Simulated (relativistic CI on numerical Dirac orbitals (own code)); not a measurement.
Sensitivity of the levels of Cm⁶⁵⁺ to α and to the nuclear radius

Calculated at this level of theory: Dirac-Coulomb-Breit CI, separate exchange-only KLI orbitals for each configuration, derivatives by finite differences, unscaled Slater integrals, QED left out (own radial code, finite nucleus).

CI space (outside the closed core [Ar] 3d10): 4s²4p, 4s²4d, 4s4p², 4p³, 4s²4f, 4s4p4d, 4s4p4f, 4p4d². Levels of other configurations are missing.

With x = (α/α₀)² − 1 an excitation energy changes as ω = ω₀ + qx; K = 2q/ω₀ is the relative enhancement. Terms are leading LS components, so labels can repeat. The field-shift factor is F = δν/δ⟨r²⟩ for the transition from the lowest level.

Lowest level 4s²4p ²P°1/2.

| Level | ω₀ (cm⁻¹) | q (cm⁻¹) | K | F (GHz/fm²) |
| --- | --- | --- | --- | --- |
| 4s4p² ⁴P1/2 | 1331004 | 396300 | 0.595 | -19200 |
| 4s²4p ²P°3/2 | 3217452 | 4.636e+06 | 2.88 | -3060 |
| 4s4p² ⁴P3/2 | 4369019 | 5.005e+06 | 2.29 | -22000 |
| 4s4p² ²D5/2 | 4479767 | 5.015e+06 | 2.24 | -21900 |
| 4s4p² ²D3/2 | 4628456 | 4.996e+06 | 2.16 | -21100 |
| 4s4p² ²P1/2 | 4653655 | 5.001e+06 | 2.15 | -22000 |
| 4s²4d ²D3/2 | 5215667 | 4.794e+06 | 1.84 | -3870 |
| 4s²4d ²D5/2 | 5837543 | 5.468e+06 | 1.87 | -3010 |
| 4p³ ²P°3/2 | 5924835 | 5.404e+06 | 1.82 | -40000 |
| 4s4p4d ⁴F°3/2 | 6241222 | 5.146e+06 | 1.65 | -22300 |
| 4s4p4d ⁴F°5/2 | 6344914 | 5.167e+06 | 1.63 | -22000 |
| 4s4p4d ⁴D°1/2 | 6508192 | 5.178e+06 | 1.59 | -22000 |
| 4s4p4d ⁴D°3/2 | 6538232 | 5.198e+06 | 1.59 | -22600 |

At this charge energies of transitions that change n are usually good to better than 1 %, and those within a shell (Δn = 0) to a few per cent.
